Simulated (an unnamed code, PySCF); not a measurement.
Breaking the O5–H6 bond in AlFH4O (SMILES O.[F][AlH2]) (multiplicity 1 held, fragments rigid). Energies count from the point at 0.970 Å.
Geometry at that point (charge 0, multiplicity 1):
```xyz
7

Al     0.47083    -0.55047    -0.03928
H      0.85841    -1.32912     1.27528
H      1.49780    -0.31631    -1.22497
F     -1.15617    -0.63433    -0.47517
O      0.23740     1.36781     0.53771
H     -0.70598     1.56195     0.42515
H      0.73525     2.00611     0.01000
```

U- levels take the lowest unrestricted solution at each point, which mixes spins at long bonds. Active spaces are followed from a long bond inwards. Left out are points that failed, MP2 points in a non-variational dive below the minimum, coupled-cluster points behind a sign of a changed root (a jump of the amplitudes, or a one-step jump against full CI or MRCI), small-basis points behind a change of solution, and semi-empirical points at long bonds. Levels need not reach the same state.

Correlated levels freeze the cores. Rows in 6-31G* carry no dispersion term and start afresh at each structure (6-31G* with six Cartesian d functions). MP2/6-31G* freezes PySCF's default core.

Codes used: the unnamed code with Gaussian orbitals; PySCF for 6-31G* rows. Values without a source in brackets are computed.

Energies in kcal/mol.

| R (Å) | R-B3LYP/6-31G* | U-wB97X-V/cc-pV(T+d)Z | R-MP2/6-31G* | FIC-MRCISD+Q on CASSCF(4,3)/cc-pV(T+d)Z |
|---|---|---|---|---|
| 0.776 | 36.8 | 34.5 | 38.2 | 33.7 |
| 0.873 | 7.5 | 6.5 | 7.9 | 6.1 |
| 0.970 | 0.0 | 0.0 | 0.0 | 0.0 |
| 1.067 | 3.9 | 4.7 | 3.8 | 5.0 |
| 1.164 | 13.3 | 15.1 | 13.4 | 15.5 |
| 1.309 | 31.8 | 35.0 | 32.3 | 35.4 |
| 1.455 | 51.0 | 55.9 | 52.0 | 55.7 |
| 1.697 | 80.0 | 88.0 | 81.9 | 85.4 |
| 1.939 | 103.6 | 110.5 | 106.1 | 107.1 |
| 2.230 | 124.9 | 123.0 | 127.3 | 121.9 |
| 2.618 | 144.3 | 128.7 | 144.0 | 128.6 |
| 3.103 | left out | 129.7 | 150.1 | 130.1 |

Doubts at one or more of the structures used: a restricted determinant that unrestricted orbitals would lower (R-B3LYP/6-31G*, R-MP2/6-31G*); a spin-contaminated determinant (U-wB97X-V/cc-pV(T+d)Z); active orbitals that take no part (FIC-MRCISD+Q on CASSCF(4,3)/cc-pV(T+d)Z).
